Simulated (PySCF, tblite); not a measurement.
Isomers of C4H6ClF3Si. All values are computed: GFN2-xTB (tblite) harmonic vibrations without scaling, gas phase. This tight-binding method is rough: wavenumbers can miss measured ones by several per cent, in bad cases by 10 to 20. Modes of hydrogen on silicon can be 10 to 20 % off. One conformer each.

Electronic energies: PBE0/pcSseg-1 single points on the GFN2-xTB geometries (PySCF, gas phase).

```csv
SMILES,"electronic energy, lowest = 0 (kcal/mol)"
FC(F)(F)[Si@H]1C[C@H](Cl)C1,39.9
FC(F)(F)[C@@H]1CC[Si@H]1Cl,0.0
C=CC[Si@@H](F)C(F)(F)Cl,15.7
FC(F)(F)C[C@]1(Cl)C[SiH2]1,53.0
FC(F)(F)[Si@H]1C[C@@H](Cl)C1,38.5
FC(F)(F)[C@@H]1CC[Si@@H]1Cl,1.2
C=C([SiH2]CCl)C(F)(F)F,43.1
```

How do GFN2-xTB zero-point energies change the relative energies?

```
                      SMILES  ZPE (kcal/mol)  of it from modes above 1550 cm⁻¹  electronic (kcal/mol)  with ZPE, lowest = 0 (kcal/mol)  lowest mode (cm⁻¹)  rings
  FC(F)(F)[C@@H]1CC[Si@H]1Cl            59.9                              24.9                    0.0                              0.0                  37      1
 FC(F)(F)[C@@H]1CC[Si@@H]1Cl            59.9                              24.8                    1.2                              1.2                  51      1
     C=CC[Si@@H](F)C(F)(F)Cl            57.4                              27.6                   15.7                             13.2                  22      0
FC(F)(F)[Si@H]1C[C@@H](Cl)C1            58.7                              24.8                   38.5                             37.3                  16      1
 FC(F)(F)[Si@H]1C[C@H](Cl)C1            58.6                              24.8                   39.9                             38.7                  22      1
      C=C([SiH2]CCl)C(F)(F)F            56.1                              26.5                   43.1                             39.2                  22      0
  FC(F)(F)C[C@]1(Cl)C[SiH2]1            57.0                              24.1                   53.0                             50.1                  24      1
```

The zero-point energies span 3.8 kcal/mol, from `C=C([SiH2]CCl)C(F)(F)F` to `FC(F)(F)[C@@H]1CC[Si@@H]1Cl`. The order is unchanged.

And how do the electronic energies of GFN2-xTB itself compare?

`FC(F)(F)[C@@H]1CC[Si@H]1Cl` 0.0; `FC(F)(F)[C@@H]1CC[Si@@H]1Cl` 0.8; `C=CC[Si@@H](F)C(F)(F)Cl` 16.2; `FC(F)(F)[Si@H]1C[C@@H](Cl)C1` 42.4; `FC(F)(F)[Si@H]1C[C@H](Cl)C1` 41.9; `C=C([SiH2]CCl)C(F)(F)F` 45.1; `FC(F)(F)C[C@]1(Cl)C[SiH2]1` 47.5 kcal/mol, lowest = 0. Against the energies above, taken from the same isomer `FC(F)(F)[C@@H]1CC[Si@H]1Cl`, the largest difference is 5.5 kcal/mol.

Wall-clock times with 15 atoms in the input: PBE0/pcSseg-1 NMR shielding in PySCF (7 runs), 59 to 74 s each. They ran on one thread of Arm Neoverse N1. The hosts were shared with other jobs.
